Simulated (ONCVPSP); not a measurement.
## Pseudopotential generation for plutonium: ONCV, LDA (Perdew-Zunger), scalar-relativistic.

- Element: plutonium
- Generator: ONCVPSP 4.0.1
- Type: optimised norm-conserving Vanderbilt (ONCV)
- Functional: LDA (Perdew-Zunger)
- Relativity: scalar-relativistic
- Frozen core: [Xe] 4f14 5d10
- Valence charge: 16
- Reference configuration: 5f5 6s2 6p6 6d1 7s2
- Partial waves: 6s+7s: rc 2.00 bohr, ncon 3, nbas 7, qcut 6.2 1/bohr, 2 projectors; 6p: rc 2.00 bohr, ncon 5, nbas 8, qcut 4 1/bohr, 2 projectors, debl 1.6 Ha; 6d: rc 3.65 bohr, ncon 5, nbas 10, qcut 3.6 1/bohr, 2 projectors, debl 4 Ha; 5f: rc 1.45 bohr, ncon 4, nbas 9, qcut 10.8 1/bohr, 2 projectors, debl 1.6 Ha
- Local potential: polynomial inside 0.95 bohr (lpopt 5, dvloc0 1 Ha)
- Core correction: Teter function fitted to the true core (icmod 2), fcfact 0.65

All-electron outer shells of the reference configuration (LDA (Perdew-Zunger), scalar-relativistic, ld1.x):

```csv
shell,level (eV),outermost node (bohr),outermost maximum (bohr)
5d,-110.21,0.41,0.76
6s,-52.23,0.75,1.28
6p,-24.82,0.85,1.54
5f,-5.28,0.42,0.98
7s,-4.56,1.67,3.34
6d,-2.35,1.02,2.33
```

Results:

| Item | Value |
| --- | --- |
| Cutoffs needed | 48 Ha and 54 Ha (the cutoffs (Ha) at which the residual kinetic energy of the hardest occupied pseudo-wave falls to 1 and 0.1 mHa per electron) |
| Ghost test | ghosts flagged at negative energy: s at -503.1 eV, p at -145.3 eV; GHOST(+) flagged for d at 50.2 eV, s at 163.7 eV; a true bound ghost makes a file unfit for plane-wave use |
| Largest excitation error | -110 meV (all-electron minus pseudo) for 5f6 6s2 6p6 6d0 7s0, out of 4 test configurations |
| rms error of d²Exc/dni dnj | 5.19 mHa without and 0.80 mHa with the model core |

Generation and tests took about 5.5 s on one core of a shared server CPU.
